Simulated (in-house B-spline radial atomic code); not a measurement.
Configurations of Th5+, with energies counted from [Xe] 4f14 5d10 6s2 6p5. Method: Dirac-Hartree-Fock, average of configuration, Fermi nucleus of rms radius 5.7848 fm. Calculated with an all-electron radial atomic-structure program (B-spline basis). Energies include first-order Breit, QED and recoil terms.

Occupations are held fixed; configurations that lie above the ionisation limit could autoionise.

```json
{"configuration": "[Xe] 4f14 5d10 6s1 6p6", "E - E(ref) (eV)": "26.625", "highest orbital": "6p3/2", "its <r> (bohr)": "1.824"}
{"configuration": "[Xe] 4f14 5d10 6s1 6p5 6d1", "E - E(ref) (eV)": "52.218", "highest orbital": "6d5/2", "its <r> (bohr)": "2.325"}
{"configuration": "[Xe] 4f14 5d10 6s2 6p4 7f1", "E - E(ref) (eV)": "55.691", "highest orbital": "7f7/2", "its <r> (bohr)": "6.232"}
{"configuration": "[Xe] 4f14 5d10 6s2 6p4 8f1", "E - E(ref) (eV)": "60.696", "highest orbital": "8f7/2", "its <r> (bohr)": "9.191"}
{"configuration": "[Xe] 4f14 5d10 5g1 6s1 6p5", "E - E(ref) (eV)": "79.199", "highest orbital": "5g7/2", "its <r> (bohr)": "4.323"}
{"configuration": "[Xe] 4f14 5d10 6s1 6p5 10d1", "E - E(ref) (eV)": "90.355", "highest orbital": "10d5/2", "its <r> (bohr)": "13.41"}
{"configuration": "[Xe] 4f14 5d9 6s2 6p5 10s1", "E - E(ref) (eV)": "136.25", "highest orbital": "10s1/2", "its <r> (bohr)": "10.5"}
{"configuration": "[Xe] 4f14 5d9 6s2 6p5 7g1", "E - E(ref) (eV)": "137.64", "highest orbital": "7g7/2", "its <r> (bohr)": "10.04"}
{"configuration": "[Xe] 4f13 5d10 6s2 6p5 7s1", "E - E(ref) (eV)": "355.58", "highest orbital": "7s1/2", "its <r> (bohr)": "2.962"}
{"configuration": "[Kr] 4d9 4f14 5s2 5p6 5d10 6s2 6p5 6f1", "E - E(ref) (eV)": "728.42", "highest orbital": "6f7/2", "its <r> (bohr)": "3.645"}
```

Question: Order these further configurations by energy, lowest first.
A. [Xe] 4f14 5d9 6s2 6p5 9g1
B. [Xe] 4f14 5d10 6s1 6p5 9g1
C. [Xe] 4f13 5d10 6s2 6p5 7d1
D. [Xe] 4f13 5d10 6s2 6p5 10s1
E. [Xe] 4f13 5d10 6s2 6p5 8s1

Answer: B (93.021 eV), A (141.74 eV), C (372.31 eV), E (373.45 eV), D (386.68 eV).

Question: How far above the reference does [Kr] 4d9 4f14 5s2 5p6 5d10 6s2 6p5 10g1 lie?

Answer: 750.2 eV; its least bound orbital is 10g7/2 with <r> = 22.51 bohr.

Question: How far above the reference does [Xe] 4f14 5d10 6s2 6p4 9d1 lie?

Answer: 60.914 eV; its least bound orbital is 9d5/2 with <r> = 9.952 bohr.

Question: How far above the reference does [Xe] 4f14 5d9 6s2 6p5 10g1 lie?

Answer: 142.94 eV; its least bound orbital is 10g7/2 with <r> = 22.5 bohr.

Run times: 21 timed runs behind this took 1.4 to 4.5 s of wall time each (median 1.9 s), on one thread (processor not recorded).
